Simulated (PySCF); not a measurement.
## Magnetisability: SMILES C(#C)C1=C2C(=CC=C1)CC=C2, C$_{11}$H$_{8}$

Molfile (atoms numbered from 1):
```
C11H8
     RDKit          3D

 19 20  0  0  0  0  0  0  0  0999 V2000
   -3.3122    1.5877   -0.5931 C   0  0  0  0  0  0  0  0  0  0  0  0
   -2.3997    0.8480   -0.3434 C   0  0  0  0  0  0  0  0  0  0  0  0
   -1.3352   -0.0342   -0.0478 C   0  0  0  0  0  0  0  0  0  0  0  0
   -1.5902   -1.3585    0.3144 C   0  0  0  0  0  0  0  0  0  0  0  0
   -0.5550   -2.2290    0.6049 C   0  0  0  0  0  0  0  0  0  0  0  0
    0.7706   -1.8140    0.5441 C   0  0  0  0  0  0  0  0  0  0  0  0
    1.0353   -0.5091    0.1876 C   0  0  0  0  0  0  0  0  0  0  0  0
   -0.0048    0.3844   -0.1082 C   0  0  0  0  0  0  0  0  0  0  0  0
    0.5746    1.6682   -0.4445 C   0  0  0  0  0  0  0  0  0  0  0  0
    1.9076    1.5866   -0.3641 C   0  0  0  0  0  0  0  0  0  0  0  0
    2.3405    0.2108    0.0411 C   0  0  0  0  0  0  0  0  0  0  0  0
   -4.1075    2.2356   -0.8118 H   0  0  0  0  0  0  0  0  0  0  0  0
   -2.6146   -1.6983    0.3660 H   0  0  0  0  0  0  0  0  0  0  0  0
   -0.7820   -3.2477    0.8831 H   0  0  0  0  0  0  0  0  0  0  0  0
    1.5716   -2.5024    0.7722 H   0  0  0  0  0  0  0  0  0  0  0  0
   -0.0081    2.5316   -0.7121 H   0  0  0  0  0  0  0  0  0  0  0  0
    2.6137    2.3749   -0.5554 H   0  0  0  0  0  0  0  0  0  0  0  0
    2.9792   -0.2504   -0.7162 H   0  0  0  0  0  0  0  0  0  0  0  0
    2.9063    0.2250    0.9758 H   0  0  0  0  0  0  0  0  0  0  0  0
  1  2  3  0
  2  3  1  0
  3  4  1  0
  4  5  2  0
  5  6  1  0
  6  7  2  0
  7  8  1  0
  8  9  1  0
  9 10  2  0
 10 11  1  0
  8  3  2  0
 11  7  1  0
  1 12  1  0
  4 13  1  0
  5 14  1  0
  6 15  1  0
  9 16  1  0
 10 17  1  0
 11 18  1  0
 11 19  1  0
M  END
```

Level of theory: GIAO BP86/cc-pVDZ magnetisability, rotational g tensor and spin-rotation constants, non-relativistic, gas phase (PySCF 2.14.0). Geometry: GFN2-xTB.

**Question.** What are the magnetisability and the molar susceptibility?

**Answer.** Isotropic -1555 × 10⁻³⁰ J/T², or -93.7 × 10⁻⁶ cm³/mol; principal values -2424, -1128, -1113 × 10⁻³⁰ J/T², anisotropy 1304 × 10⁻³⁰ J/T² (root of half the summed squared differences of the principal values). The susceptibility is in cgs units.

**Question.** Split it along the inertial axes a, b, c into diamagnetic and paramagnetic parts about the centre of mass, with the quadrupole moment.

**Answer.** 
```tsv
axis	χ (10⁻⁶ cm³/mol)	diamagnetic (10⁻⁶ cm³/mol)	paramagnetic (10⁻⁶ cm³/mol)	summed x² of all electrons (Å²)	quadrupole Θ (D Å)
a	-67.3	-804.1	736.8	256.7	+7.82
b	-67.7	-1154.4	1086.7	174.1	+3.11
c	-146.0	-1827.4	1681.4	15.4	-10.94
```
Anisotropies 2χaa − χbb − χcc = +79.2 and 2χbb − χaa − χcc = +77.9 × 10⁻⁶ cm³/mol. Θ is traceless in Buckingham's convention.

**Question.** And the rotational g tensor?

**Answer.** 
| axis | rotational constant (GHz) | g | nuclear part | electronic part |
| --- | --- | --- | --- | --- |
| a | 1.7644 | -0.0351 | 0.5756 | -0.6108 |
| b | 1.1478 | -0.0211 | 0.5648 | -0.5860 |
| c | 0.6984 | +0.0156 | 0.5672 | -0.5517 |

Asymmetric top; isotopes 12C, 1H; no vibrational averaging.

The PySCF run behind this (19 atoms in its input) needed 2.4 min (wall time) on one thread of AMD EPYC, with a peak memory of 0.84 GiB. The host was shared with other jobs.
